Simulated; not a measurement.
Series TiCl2X2: binding per atom (eV) at several levels, gas phase, relaxed structures. Binding counts from free atoms in the multiplicity of their measured ground term, without zero-point energy. Names give formal oxidation states. The structures are stationary points that may keep the symmetry of their start.

| species | state | geometry | PBE-D4/def2-SVP | PBE0-D4/def2-SVP | PBE0-D4/def2-TZVP |
| --- | --- | --- | --- | --- | --- |
| TiBr2Cl2 | singlet | PBE-D4/def2-SVP | 3.73 | 3.39 | 3.40 |
| TiF2Cl2 (TiCl2F2) | singlet | B3LYP-D4/def2-SVP | 4.67 | 4.24 | 4.23 |
| TiH2Cl2 | singlet | r2SCAN-D4/def2-TZVP | 3.13 | 2.87 | 2.89 |
| Ti(OH)2Cl2 (TiCl2O2H2) | singlet | r2SCAN-D4/def2-SVP | 4.33 | 4.02 | 4.01 |
| Ti(OiPr)2Cl2 (C6H14Cl2O2Ti) | singlet | PBE-D4/def2-SVP | 4.38 | 4.26 | 4.21 |

Cost: 31 timed runs behind this needed 0.5 to 50 s of wall time each (median 5.5 s), on 2 to 4 threads of AMD EPYC 7R13 or Arm Neoverse V2, plus one NVIDIA H100 GPU for 7 of the runs. Shared hosts and GPUs; development build.
